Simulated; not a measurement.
`O=C(O)c1cccc(Br)c1` + furan → `O=C(O)c1ccco1` + `Brc1ccccc1`  (formal exchange of groups at a C–C bond)

Calculated with an electronic-structure code (gas phase, PBE0-D4/def2-TZVP geometries, no zero-point term in ΔE). CCSD(T)/CBS is the MP2 limit (def2-TZVPP, def2-QZVPP) plus CCSD(T) − MP2 in def2-TZVPP, frozen cores. Functionals use def2-TZVPP. B3LYP here is the variant with VWN-RPA as its local correlation; programs differ in this. For Br outer-core shells are correlated without core-valence functions, which leaves a few kJ/mol of doubt a bond. Scalar relativity is left out up to krypton. One conformer a species, not always the lowest.

```json
{"level": "revPBE-D4", "ΔE (kcal/mol)": "-1.1", "difference from CCSD(T)/CBS": "-1.6"}
{"level": "BLYP-D4", "ΔE (kcal/mol)": "-1.2", "difference from CCSD(T)/CBS": "-1.7"}
{"level": "B3LYP-D4", "ΔE (kcal/mol)": "-0.7", "difference from CCSD(T)/CBS": "-1.2"}
{"level": "r2SCANh-D4", "ΔE (kcal/mol)": "-1.0", "difference from CCSD(T)/CBS": "-1.5"}
{"level": "ωB97M-V", "ΔE (kcal/mol)": "0.2", "difference from CCSD(T)/CBS": "-0.3"}
{"level": "PBE", "ΔE (kcal/mol)": "-1.5", "difference from CCSD(T)/CBS": "-2.0"}
{"level": "PBE0", "ΔE (kcal/mol)": "-0.9", "difference from CCSD(T)/CBS": "-1.4"}
{"level": "r2SCANh", "ΔE (kcal/mol)": "-1.2", "difference from CCSD(T)/CBS": "-1.7"}
{"level": "BHLYP", "ΔE (kcal/mol)": "-0.5", "difference from CCSD(T)/CBS": "-1.0"}
{"level": "CAM-B3LYP", "ΔE (kcal/mol)": "-0.4", "difference from CCSD(T)/CBS": "-0.9"}
{"level": "CCSD/def2-SVP", "ΔE (kcal/mol)": "1.0", "difference from CCSD(T)/CBS": "0.5"}
{"level": "CCSD(T)/def2-SVP", "ΔE (kcal/mol)": "1.0", "difference from CCSD(T)/CBS": "0.5"}
{"level": "SCS-MP2/def2-TZVPP", "ΔE (kcal/mol)": "0.3", "difference from CCSD(T)/CBS": "-0.2"}
{"level": "CCSD(T)/def2-TZVPP", "ΔE (kcal/mol)": "0.6", "difference from CCSD(T)/CBS": "0.1"}
{"level": "HF/def2-QZVPP", "ΔE (kcal/mol)": "-0.1", "difference from CCSD(T)/CBS": "-0.6"}
{"level": "MP2/def2-QZVPP", "ΔE (kcal/mol)": "0.2", "difference from CCSD(T)/CBS": "-0.3"}
{"level": "CCSD(T)/CBS", "ΔE (kcal/mol)": "0.5", "difference from CCSD(T)/CBS": "0"}
```

Largest T1 diagnostic among the species: 0.016.

Leaving LDA and LC-ωPBE aside and taking each functional with its dispersion term where it has one, the values, not all of them listed here, spread over 1.5 kcal/mol, from r2SCAN-D4 to ωB97M-V. LDA lies +1.0 kcal/mol from PBE without D4. From BLYP to BHLYP (50 % exact exchange), in def2-TZVPP and without D4, ΔE moves by +1.3 kcal/mol.

CCSD(T)/CBS has its own doubt, a few kJ/mol and more with outer-core shells, so smaller differences from it don't rank the levels.

Wall times of runs on species here (9 to 15 atoms): revPBE-D4/def2-TZVPP single point (4 runs), 2.2 to 7 s each on 2 to 5 threads, plus one NVIDIA H100 GPU for 3 of the runs; r2SCANh-D4/def2-TZVPP single point (4 runs), 2.1 to 11 s each on 2 to 5 threads, plus one NVIDIA H100 GPU for 3 of the runs; B97M-V/def2-TZVPP single point (4 runs), 2.4 to 15 s each on 2 to 5 threads, plus one NVIDIA H100 GPU for 3 of the runs; PBE0-D4/def2-TZVP vibrational analysis (4 runs), 2.1 to 5.2 min each on 2 to 5 threads, plus one NVIDIA H100 GPU for 3 of the runs. The processor was AMD EPYC 7R13 (where recorded). Some hosts and some GPUs were shared with other jobs. The program was a development build.
